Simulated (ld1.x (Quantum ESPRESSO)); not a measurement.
# Which change was made? (Cm, PAW)

- Element: Cm (Z = 96)
- Generator: ld1.x (Quantum ESPRESSO) 7.5
- Type: PAW
- Functional: LDA (PZ)
- Relativity: scalar-relativistic
- Frozen core: [Xe] 4f14 5d10 6s2
- Valence charge: 16
- Reference configuration: 5f7 6p6 6d1 7s1 7p0 (charge +1)
- Partial waves: 7s (bound): rcut 2.30, rcutus 3.15 bohr; 7s channel at -0.2 Ry: rcut 2.30, rcutus 3.15 bohr; 6p (bound): rcut 2.50, rcutus 2.75 bohr; 7p (bound, empty): rcut 2.50, rcutus 2.75 bohr; 6d (bound): rcut 3.75, rcutus 4.10 bohr; 6d channel at 1.75 Ry: rcut 3.75, rcutus 4.10 bohr; 5f (bound): rcut 1.60, rcutus 1.75 bohr; 5f channel at 0.55 Ry: rcut 1.60, rcutus 1.75 bohr
- Local potential: all-electron potential smoothed inside 2.10 bohr (lloc = -2)
- Core correction: Bessel-smoothed model core, default radius (core density twice the valence density)
- Augmentation charge: BESSEL, radius 1.75 bohr

Cutoffs, loose and tight: the cutoffs (Ry, on a coarse ladder) from which the occupation-weighted sum of valence levels, in a spherical-Bessel basis at the reference potential, stays within 10 and 1 mRy of its value at 400 Ry. They do not see the model core or the augmentation charge, which bear on the density cutoff. Test errors are all-electron minus pseudo excitation energies from the reference, over the configurations 5f7 6p6 6d1 7s2 7p0; 5f7 6p6 6d1 7s0 7p0; 5f7 6p6 6d0 7s0 7p0; 5f7 6p6 6d0 7s2 7p1; 5f6 6p6 6d1 7s2 7p0; 5f8 6p6 6d1 7s0 7p0; 5f7 6p6 6d2 7s0 7p0 (two spin-polarised tests are not counted in the largest error); variants that change the core or the reference have their own tests.

The base gives: outcome: generated, overlap not positive; bound ghosts: s (p not tested, overlap not positive); largest test error (meV): test run stopped at test 1 of 9 (negative rho).

(1) After one change the result is: outcome: generated; cutoff, loose: 35 Ry; cutoff, tight: 55 Ry; bound ghosts: none; largest test error (meV): test run stopped at test 1 of 9 (negative rho). Which change was it?
A. all radii but the core radius scaled by about 1.27 (s 4.00, p 3.50, d 5.20, f 2.22 bohr, rcut 2.92/3.18/4.76/2.04); local potential all-electron potential smoothed inside 2.66 bohr (lloc = -2); augmentation BESSEL, radius 2.22 bohr
B. all radii but the core radius scaled by about 0.74 (s 2.34, p 2.04, d 3.04, f 1.30 bohr, rcut 1.70/1.86/2.78/1.18); local potential all-electron potential smoothed inside 1.56 bohr (lloc = -2); augmentation BESSEL, radius 1.30 bohr
C. all radii but the core radius scaled by about 1.39 (s 4.38, p 3.82, d 5.70, f 2.44 bohr, rcut 3.20/3.48/5.22/2.22); local potential all-electron potential smoothed inside 2.92 bohr (lloc = -2); augmentation BESSEL, radius 2.44 bohr
D. all radii but the core radius scaled by about 1.16 (s 3.66, p 3.20, d 4.76, f 2.04 bohr, rcut 2.68/2.90/4.36/1.86); local potential all-electron potential smoothed inside 2.44 bohr (lloc = -2); augmentation BESSEL, radius 2.04 bohr
E. all radii but the core radius scaled by about 0.85 (s 2.68, p 2.34, d 3.50, f 1.50 bohr, rcut 1.96/2.14/3.20/1.36); local potential all-electron potential smoothed inside 1.80 bohr (lloc = -2); augmentation BESSEL, radius 1.50 bohr

## Answers

(1) D. The others give: all radii but the core radius scaled by about 1.39 (s 4.38, p 3.82, d 5.70, f 2.44 bohr, rcut 3.20/3.48/5.22/2.22); local potential all-electron potential smoothed inside 2.92 bohr (lloc = -2); augmentation BESSEL, radius 2.44 bohr → outcome: generated; cutoff, loose: 25 Ry; cutoff, tight: 35 Ry; bound ghosts: none; largest test error (meV): test run stopped at test 1 of 9 (negative rho) | all radii but the core radius scaled by about 0.74 (s 2.34, p 2.04, d 3.04, f 1.30 bohr, rcut 1.70/1.86/2.78/1.18); local potential all-electron potential smoothed inside 1.56 bohr (lloc = -2); augmentation BESSEL, radius 1.30 bohr → outcome: failed: new_paw_hamiltonian: negative rho | all radii but the core radius scaled by about 0.85 (s 2.68, p 2.34, d 3.50, f 1.50 bohr, rcut 1.96/2.14/3.20/1.36); local potential all-electron potential smoothed inside 1.80 bohr (lloc = -2); augmentation BESSEL, radius 1.50 bohr → outcome: failed: run_pseudo: Errors in PS-KS equation | all radii but the core radius scaled by about 1.27 (s 4.00, p 3.50, d 5.20, f 2.22 bohr, rcut 2.92/3.18/4.76/2.04); local potential all-electron potential smoothed inside 2.66 bohr (lloc = -2); augmentation BESSEL, radius 2.22 bohr → outcome: generated; cutoff, loose: 30 Ry; cutoff, tight: 45 Ry; bound ghosts: none; largest test error (meV): test run stopped at test 1 of 9 (negative rho). A file whose overlap is not positive is unfit for use, and its test errors describe a broken file.

Time and hardware: 6 timed runs behind this (2 unconverged or failed) lasted 0.3 to 2.6 s of wall time each (median 2.2 s), on one thread (processor not recorded).
